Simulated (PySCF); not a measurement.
Cl₂MoO₂, charge +1, doublet, geometry from GFN2-xTB (such geometries of metal compounds can be far from the true shape) (the multiplicity is a formal guess) (all electrons, no relativity); PBE0/3-21G (PySCF).

A correct input:

Input for PySCF:
```python
from pyscf import gto, scf, dft

mol = gto.Mole()
mol.atom = '''
    Mo    0.28291459   -0.05232677    0.09346190
    O     1.48040807   -0.59010544   -0.90696182
    O     0.77601742    0.17276583    1.65238045
    Cl   -0.45390895    1.80444866   -0.66278406
    Cl   -1.30690381   -1.47877563    0.08109295
'''
mol.basis = '3-21g'
mol.charge = 1
mol.spin = 1
mol.verbose = 5
mol.build()

mf = dft.UKS(mol)
mf.xc = 'pbe0'
mf.kernel()
```

It converges to -5023.29361 Eh.

Edit:
```diff
 mol.basis = '3-21g'
-mol.charge = 1
+mol.charge = 2
 mol.spin = 1
```

Q: What does the program do after this edit?

A: The charge was typed as 2. The program stops before any SCF cycle: `RuntimeError: Electron number 90 and spin 1 are not consistent`.

Edit:
```diff
 mol.spin = 1
+mol.max_memory = 4
 mol.build()
```

Q: What happens when this is run?

A: max_memory was typed in GB, but PySCF reads MB. The program accepts it and gives the same energy as the correct input, -5023.29361 Eh, so here the slip does no harm.

Edit:
```diff
 mf.xc = 'pbe0'
+mf.disp = 'd3-bj'
 mf.kernel()
```

Q: What does the program do after this edit?

A: The dispersion key is misspelt. The program stops before any SCF cycle: `ValueError: Unknown dispersion version d3-bj.`.

Edit:
```diff
-mf = dft.UKS(mol)
+mf = dft.RKS(mol)
 mf.xc = 'pbe0'
```

Q: Predict the outcome of the edited job.

A: A restricted method was typed for an open shell. The run ends without an error, but with the result of another method (restricted open-shell): -5023.27797 Eh against -5023.29361 Eh for the correct input (9.81 kcal/mol). Signs: <S^2> 0.75 in place of 0.82. The restricted run also puts more of the hole on chlorine (Mulliken charge on Cl +0.19 against +0.10) and its dipole points the opposite way, so it has probably converged on a different electronic state, and the energy difference should not be read as the cost of the spin restriction alone.
